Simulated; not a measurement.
**A barrier at the coupled-cluster level**

Start structure (Si3N2H11ClF, doublet), relaxed at PBE0-D4/def2-TZVP:

```
18
angstrom
Si 0.1886 -0.8684 1.3155
N 1.6197 -0.1920 0.5140
Si 1.6533 -0.2144 -1.2569
N -1.1599 -0.2764 0.4462
Si -2.5062 -1.1597 -0.2019
H 0.1731 -2.3586 1.1999
H 0.1559 2.9460 0.6897
Cl -1.0785 3.1824 0.3248
H 1.6723 1.3402 0.8984
F 1.6748 2.3024 1.1094
H 2.4890 -0.5143 0.9287
H 0.8560 0.9232 -1.7638
H 1.1036 -1.4903 -1.7824
H 3.0747 -0.0773 -1.6618
H -1.2547 0.7369 0.4122
H -2.2336 -2.6007 0.0223
H -2.6492 -0.8994 -1.6589
H -3.7789 -0.7795 0.4644
```

The step: Si₃N₂H₉ ([SiH3][NH][SiH][NH][SiH3]) + HCl + HF → Si₂NH₅Cl ([SiH3][NH][SiH][Cl]) + SiNH₅ ([NH2][SiH3]) + HF (still joined by a long Si–N bond); bonds formed: Si1–Cl8, N2–H9, H7–F10; bonds broken: H7–Cl8, H9–F10; bonds weakened to dative contacts: Si1–N2. Basis: def2-TZVPP and def2-QZVPP; cores frozen in the correlated methods; orbitals are unrestricted. Extrapolation: Hartree–Fock as exp(−7.88 √X), correlation as X^−2.97. Energies below are by CCSD(T) at an estimated basis limit (MP2 extrapolated from triple and quadruple zeta, plus CCSD(T) − MP2 in triple zeta).

**Question.** What are the electronic barrier and the energy of the step, from the start structure to the end structure? (Judge from chemistry; the value comes from the calculation.)

**Answer.** The calculation gives: Barrier 7.62 kcal/mol; step energy -7.43 kcal/mol (downhill); reverse barrier, their difference, 15.05 kcal/mol. Barrier and step energy count from the start structure, the reverse barrier from the end structure.

The saddle point: One imaginary mode of 713i cm⁻¹.
```tsv
pair	start (Å)	saddle (Å)	end (Å)
Si1–Cl8	4.36	3.25	2.39
N2–H9	1.58	1.24	1.03
H7–F10	1.70	1.29	0.96
Si1–N2	1.77	1.83	1.93
H7–Cl8	1.31	1.43	1.95
H9–F10	0.98	1.18	1.81
```

Zero-point energy (harmonic, PBE0-D4): ZPE is 71.18 kcal/mol at the start and 69.42 kcal/mol at the saddle, so the barrier goes from 7.62 to 5.86 kcal/mol.

T1 diagnostic: at most 0.013. ⟨S²⟩ of the unrestricted Hartree–Fock references: 0.75 to 0.76 (a pure state has 0.75).

Labels in which every atom is bracketed show which atoms are joined, not bond orders.

For scale, one of the runs: CCSD(T)/def2-TZVPP, 415 basis functions, launched by `dft run in.yaml --threads 4 --pin off --events-out ev --progress --plain --max-ram 66560MiB --backend cuda --devices 0, --max-vram 37GiB`. The run took 2.3 min on 4 CPU threads of an AMD EPYC 7R13 and a share of one NVIDIA H100 (shared host), with 1.9 GiB of host memory at its peak.
